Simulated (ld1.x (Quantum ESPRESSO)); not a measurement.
## Pseudopotential generation for Ru (Z = 44): RRKJ, PW91, scalar-relativistic.

```json
{"Element": "Ru", "Generator": "ld1.x (Quantum ESPRESSO) 7.5", "Type": "norm-conserving RRKJ (Kleinman–Bylander form)", "Functional": "PW91", "Relativity": "scalar-relativistic", "Frozen core": "[Kr]", "Valence charge": "8", "Reference configuration": "4d7 5s1 5p0", "Partial waves": "5s (bound): rc 2.35 bohr; 5p (bound, empty): rc 4.20 bohr; 4d (bound): rc 1.45 bohr", "Local potential": "all-electron potential smoothed inside 1.50 bohr (lloc = -1)", "Core correction": "Bessel-smoothed model core inside 0.85 bohr"}
```

All-electron outer shells of the reference configuration (PW91, scalar-relativistic, ld1.x):

```tsv
shell	level (eV)	outermost node (bohr)	outermost maximum (bohr)
4s	-76.44	0.48	0.92
4p	-46.47	0.49	0.98
4d	-5.26	0.48	1.21
5s	-4.30	1.24	2.73
5p	-0.97	1.41	3.92
```

(1) Does this generation succeed?

## Answers

(1) No. ld1.x (Quantum ESPRESSO) 7.5 stopped with "compute_chi: n is too large": the Bessel-function wave could not be built (negative determinant in compute_phi), and the routine for χ then failed on it.

The run behind this lasted 0.58 s of wall time on one thread (processor not recorded).
